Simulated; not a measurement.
Reaction (formal hydrolysis of a B–C bond): `COB(C)S` + H₂O → `COB(O)S` + CH₄

Computed with an electronic-structure code on PBE0-D4/def2-TZVP structures; ΔE is electronic, products minus reactants. CCSD(T)/CBS adds triple-zeta CCSD(T) − MP2 to the extrapolated MP2 energy (def2 sets, frozen cores). This one scheme is used for every species. Functionals use def2-TZVPP. Each species was taken in one conformer, which may not be the lowest.

| species | B2PLYP energy (Eh) |
| --- | --- |
| `COB(C)S` | -578.57775 |
| H₂O | -76.41329 |
| `COB(O)S` | -614.55119 |
| CH₄ | -40.48716 |

Q: Work out ΔE.

A: ΔE = (-614.55119) + (-40.48716) − (-578.57775) − (-76.41329) = -0.04731 Eh = -124.2 kJ/mol. CCSD(T)/CBS gives -113.8 kJ/mol.

Largest T1 diagnostic among the species: 0.012.

In def2-TZVPP, CCSD(T) changes the Hartree–Fock value by +17.9 kJ/mol (the triples alone add +1.8 kJ/mol) and MP2 changes it by +18.7 kJ/mol. The D4 term adds +3.8 kJ/mol with B3LYP and +2.2 kJ/mol with PBE0; it sums over pairs of atoms, weighted by their polarisabilities, and B3LYP, whose exchange is more repulsive, gets the larger term.

B3LYP here is the variant with VWN-RPA as its local correlation; programs differ in this.

Wall times of runs on species here: PBE0-D4/def2-TZVP relaxation (4 runs), 0.8 to 52 s each. They ran on 2 to 4 threads of AMD EPYC 7R13 or AMD EPYC 9B14 (where recorded), plus one NVIDIA H100 GPU for one of the runs. Some shared hosts and GPUs; development build.
